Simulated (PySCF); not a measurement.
Computed with B3LYP-D3(BJ)/def2-TZVP (PySCF). All species are isolated molecules in the gas phase. One relaxed conformer stands for a flexible species; it need not be the lowest. B3LYP has the VWN-RPA correlation part, as in Gaussian. 

Reference species (SMILES): `CCCN` (C–C–C–N torsion -63°, C–C–N–H torsion 62°) (neutral, multiplicity 1).

The HOMO comes out as -6.53 eV. The LUMO comes out as 0.69 eV.

Changed species: `CNCC` (C–C–N–C torsion 64°).

Q: Give the shifts of the HOMO and LUMO.

A: the HOMO rises by 0.50 eV, to -6.03 eV; the LUMO rises by 0.16 eV, to 0.85 eV.
